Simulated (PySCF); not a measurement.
H5B3N3, charge -1, singlet, at a GFN2-xTB geometry (a state made from the parent by changing its charge); M062X/6-31G, IEF-PCM(2-propanol) (PySCF).

PySCF was given this input:
```python
from pyscf import gto, scf, dft, solvent

mol = gto.Mole()
mol.atom = '''
    B    -0.899862    1.082979    0.289322
    N    -1.494633   -0.139728    0.043454
    B    -0.698874   -1.232439   -0.242841
    N     0.764444   -1.109216   -0.288446
    B     1.386589    0.129627   -0.040313
    N     0.561117    1.233138    0.249908
    H    -1.517284    2.092498    0.547915
    H    -1.132505   -2.340217   -0.470877
    H     1.329753   -1.922776   -0.500240
    H     2.587053    0.241854   -0.075214
    H     0.977221    2.138447    0.433169
'''
mol.basis = '6-31g'
mol.charge = -1
mol.spin = 0
mol.verbose = 4
mol.build()

mf = dft.RKS(mol)
mf.xc = 'm062x'
mf = mf.PCM()
mf.with_solvent.method = 'IEF-PCM'
mf.with_solvent.eps = 19.264
mf.with_solvent.vdw_scale = 1.4
mf.kernel()
```

### Question
Write the output that PySCF gives for this input, abridged.

### Answer

```
PySCF version 2.14.0

[INPUT] verbose = 4
[INPUT] num. atoms = 11
[INPUT] num. electrons = 42
[INPUT] charge = -1
[INPUT] spin (= nelec alpha-beta = 2S) = 0
[INPUT] symmetry False subgroup None
[INPUT] Mole.unit = angstrom
[INPUT] Symbol           X                Y                Z      unit          X                Y                Z       unit  Magmom
[INPUT]  1 B     -0.899862000000   1.082979000000   0.289322000000 AA   -1.700492729903   2.046533708655   0.546739341811 Bohr   0.0
[INPUT]  2 N     -1.494633000000  -0.139728000000   0.043454000000 AA   -2.824447026737  -0.264047651933   0.082116159017 Bohr   0.0
[INPUT]  3 B     -0.698874000000  -1.232439000000  -0.242841000000 AA   -1.320680455579  -2.328972175233  -0.458902981816 Bohr   0.0
[INPUT]  4 N      0.764444000000  -1.109216000000  -0.288446000000 AA    1.444589797567  -2.096114452986  -0.545083941726 Bohr   0.0
[INPUT]  5 B      1.386589000000   0.129627000000  -0.040313000000 AA    2.620273457335   0.244959528349  -0.076180529260 Bohr   0.0
[INPUT]  6 N      0.561117000000   1.233138000000   0.249908000000 AA    1.060357453838   2.330293093794   0.472257676338 Bohr   0.0
[INPUT]  7 H     -1.517284000000   2.092498000000   0.547915000000 AA   -2.867251213185   3.954248136200   1.035409289541 Bohr   0.0
[INPUT]  8 H     -1.132505000000  -2.340217000000  -0.470877000000 AA   -2.140124284701  -4.422369202051  -0.889828568357 Bohr   0.0
[INPUT]  9 H      1.329753000000  -1.922776000000  -0.500240000000 AA    2.512868983319  -3.633520038887  -0.945316596552 Bohr   0.0
[INPUT] 10 H      2.587053000000   0.241854000000  -0.075214000000 AA    4.888821639734   0.457037822131  -0.142133860733 Bohr   0.0
[INPUT] 11 H      0.977221000000   2.138447000000   0.433169000000 AA    1.846680053174   4.041079161898   0.818570775652 Bohr   0.0

nuclear repulsion = 188.810298467161
number of shells = 40
number of NR pGTOs = 152
number of NR cGTOs = 64
basis = 6-31g
ecp = {}

******** <class 'pyscf.solvent._attach_solvent.PCMRKS'> ********
method = PCMRKS
initial guess = minao
damping factor = 0
level_shift factor = 0
DIIS = <class 'pyscf.scf.diis.CDIIS'>
diis_start_cycle = 1
diis_space = 8
diis_damp = 0
SCF conv_tol = 1e-09
SCF conv_tol_grad = None
SCF max_cycles = 50
direct_scf = True
direct_scf_tol = 1e-13
XC library pyscf.dft.libxc version 7.1.2
    S. Lehtola, C. Steigemann, M. J. T. Oliveira, and M. A. L. Marques,  SoftwareX 7, 1–5 (2018)
XC functionals = m062x
    Y. Zhao and D. G. Truhlar,  Theor. Chem. Acc. 120, 215 (2008)
    Y. Zhao and D. G. Truhlar,  Theor. Chem. Acc. 120, 215 (2008)
radial grids:
    Treutler-Ahlrichs [JCP 102, 346 (1995); DOI:10.1063/1.469408] (M4) radial grids

becke partition: Becke, JCP 88, 2547 (1988); DOI:10.1063/1.454033
pruning grids: <function nwchem_prune>
grids dens level: 3
symmetrized grids: False
atomic radii adjust function: <function treutler_atomic_radii_adjust>
small_rho_cutoff = 0
******** <class 'pyscf.solvent.pcm.PCM'> (In testing) ********

WARN: PCM is an experimental feature. It is still in testing.
Features and APIs may be changed in the future.

lebedev_order = 29 (302 grids per sphere)
eps = 19.264
frozen = False
Set gradient conv threshold to 3.16228e-05
Initial guess from minao.
tot grids = 132888
PCM E_diel = -6.15612209365969e-05
Solvent Energy = -6.15612209365969e-05
init E= -242.827823120531
  HOMO = -0.30174226035641  LUMO = -0.0176705008395965  gap/eV = 7.72999
PCM E_diel = -0.0944924370648691
Solvent Energy = -0.0944924370648691
cycle= 1 E= -241.840522129801  delta_E= 0.987  |g|= 0.668  |ddm|= 3.32
  HOMO = -0.0490570331217834  LUMO = 0.168227079856037  gap/eV = 5.91260
PCM E_diel = -0.0752841155245741
Solvent Energy = -0.0752841155245741
cycle= 2 E= -241.818984924188  delta_E= 0.0215  |g|= 0.786  |ddm|= 1.68
  HOMO = -0.19863289997107  LUMO = 0.126714657819625  gap/eV = 8.85316
PCM E_diel = -0.0831102267660534
Solvent Energy = -0.0831102267660534
cycle= 3 E= -241.960077919794  delta_E= -0.141  |g|= 0.069  |ddm|= 0.912
  HOMO = -0.199880149977505  LUMO = 0.116123269467063  gap/eV = 8.59889
PCM E_diel = -0.0823829279836156
Solvent Energy = -0.0823829279836156
cycle= 4 E= -241.960908136664  delta_E= -0.00083  |g|= 0.0467  |ddm|= 0.101
  HOMO = -0.203420296159239  LUMO = 0.116866409731849  gap/eV = 8.71545
PCM E_diel = -0.0826872279449939
Solvent Energy = -0.0826872279449939
cycle= 5 E= -241.961387740276  delta_E= -0.00048  |g|= 0.00789  |ddm|= 0.045
  HOMO = -0.202620344953493  LUMO = 0.117850128170243  gap/eV = 8.72045
PCM E_diel = -0.0826333277606553
Solvent Energy = -0.0826333277606553
cycle= 6 E= -241.961404785653  delta_E= -1.7e-05  |g|= 0.00128  |ddm|= 0.00885
  HOMO = -0.202871629710393  LUMO = 0.117684082636917  gap/eV = 8.72277
PCM E_diel = -0.0826461995235614
Solvent Energy = -0.0826461995235614
cycle= 7 E= -241.961405705685  delta_E= -9.2e-07  |g|= 0.000266  |ddm|= 0.00388
  HOMO = -0.202917213906127  LUMO = 0.117675779401949  gap/eV = 8.72378
PCM E_diel = -0.0826487795232053
Solvent Energy = -0.0826487795232053
cycle= 8 E= -241.961405744012  delta_E= -3.83e-08  |g|= 4.44e-05  |ddm|= 0.000761
  HOMO = -0.202919006418935  LUMO = 0.117677864844018  gap/eV = 8.72389
PCM E_diel = -0.0826485021235548
Solvent Energy = -0.0826485021235548
cycle= 9 E= -241.961405744839  delta_E= -8.27e-10  |g|= 1.44e-05  |ddm|= 9.32e-05
  HOMO = -0.202922422351987  LUMO = 0.117675069639544  gap/eV = 8.72390
PCM E_diel = -0.08264871613224
Solvent Energy = -0.08264871613224
Extra cycle  E= -241.961405744902  delta_E= -6.25e-11  |g|= 9.32e-06  |ddm|= 3.46e-05
converged SCF energy = -241.961405744902
```
